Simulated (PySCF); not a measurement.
**One change at a time: excitation energies**

Method used: TDDFT wB97X-D/def2-SVPD, vertical, gas phase, core orbitals frozen in the response (PySCF 2.14.0, density-fitted response routines). Geometries: PBE0-D3(BJ)/def2-SVP; one conformer of each isolated species. Triplets are in the Tamm–Dancoff approximation.

Parent: B(NH3)H3, `[H]B([H])([H])<-N`, with lowest singlet excitation energy 6.86 eV, lowest triplet energy 6.80 eV, S1–T1 gap 0.06 eV, LUMO energy 1.43 eV. Its spectrum: 6.86 eV (f 0.039 summed over 2 states); 8.55 eV (f 0.195 summed over 2 states); 8.82 eV (f 0.000); 8.92 eV (f 0.007); 8.96 eV (f 0.002 summed over 2 states).

Q: How do these changes move the values? donor: NH3 to NMe2Et (`[H]B([H])([H])<-N(C)(C)CC`); donor: NH3 to SMe2 (`[H]B([H])([H])<-S(C)C`); donor: NH3 to H2S (`[H]B([H])([H])<-S`); donor: NH3 to NCMe (`[H]B([H])([H])<-N#CC`); donor: NH3 to PH3 (`[H]B([H])([H])<-P`); donor: NH3 to THF (`[H]B([H])([H])<-O1CCCC1`); donor: NH3 to PF3 (`[H]B([H])([H])<-P(F)(F)F`); donor: NH3 to OMe2 (`[H]B([H])([H])<-O(C)C`); donor: NH3 to NMe3 (`[H]B([H])([H])<-N(C)(C)C`).

A: 

```json
{"change": "donor: NH3 to NMe2Et", "SMILES": "[H]B([H])([H])<-N(C)(C)CC", "Δ S1 (eV)": "+0.90", "Δ T1 (eV)": "+0.86", "Δ S1−T1 (eV)": "+0.04", "Δ LUMO (eV)": "+0.58"}
{"change": "donor: NH3 to SMe2", "SMILES": "[H]B([H])([H])<-S(C)C", "Δ S1 (eV)": "+0.22", "Δ T1 (eV)": "-0.31", "Δ S1−T1 (eV)": "+0.53", "Δ LUMO (eV)": "+0.43"}
{"change": "donor: NH3 to H2S", "SMILES": "[H]B([H])([H])<-S", "Δ S1 (eV)": "+0.11", "Δ T1 (eV)": "-0.31", "Δ S1−T1 (eV)": "+0.42", "Δ LUMO (eV)": "-0.33"}
{"change": "donor: NH3 to NCMe", "SMILES": "[H]B([H])([H])<-N#CC", "Δ S1 (eV)": "-0.87", "Δ T1 (eV)": "-1.44", "Δ S1−T1 (eV)": "+0.57", "Δ LUMO (eV)": "-0.12"}
{"change": "donor: NH3 to PH3", "SMILES": "[H]B([H])([H])<-P", "Δ S1 (eV)": "+1.18", "Δ T1 (eV)": "+0.74", "Δ S1−T1 (eV)": "+0.43", "Δ LUMO (eV)": "+0.30"}
{"change": "donor: NH3 to THF", "SMILES": "[H]B([H])([H])<-O1CCCC1", "Δ S1 (eV)": "+0.67", "Δ T1 (eV)": "+0.59", "Δ S1−T1 (eV)": "+0.08", "Δ LUMO (eV)": "+0.50"}
{"change": "donor: NH3 to PF3", "SMILES": "[H]B([H])([H])<-P(F)(F)F", "Δ S1 (eV)": "+1.36", "Δ T1 (eV)": "+0.77", "Δ S1−T1 (eV)": "+0.59", "Δ LUMO (eV)": "+0.13"}
{"change": "donor: NH3 to OMe2", "SMILES": "[H]B([H])([H])<-O(C)C", "Δ S1 (eV)": "+0.78", "Δ T1 (eV)": "+0.62", "Δ S1−T1 (eV)": "+0.16", "Δ LUMO (eV)": "+0.55"}
{"change": "donor: NH3 to NMe3", "SMILES": "[H]B([H])([H])<-N(C)(C)C", "Δ S1 (eV)": "+0.83", "Δ T1 (eV)": "+0.78", "Δ S1−T1 (eV)": "+0.04", "Δ LUMO (eV)": "+0.51"}
```

S1 falls most with donor: NH3 to NCMe (-0.87 eV), and it rises most with donor: NH3 to PF3 (+1.36 eV). S1 is simply the lowest singlet of each species and needn't be the same kind of state throughout. Over these 9 changes the shifts of S1 and of the HOMO–LUMO gap correlate with r = 0.77.

Lowest levels of each derivative:
- `[H]B([H])([H])<-N(C)(C)CC`: 7.77 eV (f 0.063); 7.81 eV (f 0.073); 8.41 eV (f 0.015)
- `[H]B([H])([H])<-S(C)C`: 7.08 eV (f 0.016); 7.58 eV (f 0.011); 7.89 eV (f 0.006)
- `[H]B([H])([H])<-S`: 6.97 eV (f 0.003); 7.08 eV (f 0.000); 7.52 eV (f 0.009)
- `[H]B([H])([H])<-N#CC`: 5.99 eV (f 0.000); 6.17 eV (f 0.029 summed over 2 states); 7.23 eV (f 0.700)
- `[H]B([H])([H])<-P`: 8.04 eV (f 0.034 summed over 2 states); 8.08 eV (f 0.000); 8.11 eV (f 0.003 summed over 2 states)
- `[H]B([H])([H])<-O1CCCC1`: 7.53 eV (f 0.071); 7.96 eV (f 0.041); 8.09 eV (f 0.030)
- `[H]B([H])([H])<-P(F)(F)F`: 8.22 eV (f 0.000); 8.36 eV (f 0.007 summed over 2 states); 8.97 eV (f 0.059)
- `[H]B([H])([H])<-O(C)C`: 7.64 eV (f 0.052); 7.95 eV (f 0.036); 8.15 eV (f 0.054)
- `[H]B([H])([H])<-N(C)(C)C`: 7.69 eV (f 0.123 summed over 2 states); 8.50 eV (f 0.044 summed over 2 states); 9.01 eV (f 0.066)

Time and hardware: 10 timed runs behind this (TDDFT wB97X-D/def2-SVPD; inputs of 7 to 20 atoms) needed 3.1 s to 1.9 min of wall time each (median 45 s), on one thread of AMD EPYC (where recorded). Some hosts were shared, so the times are rough.
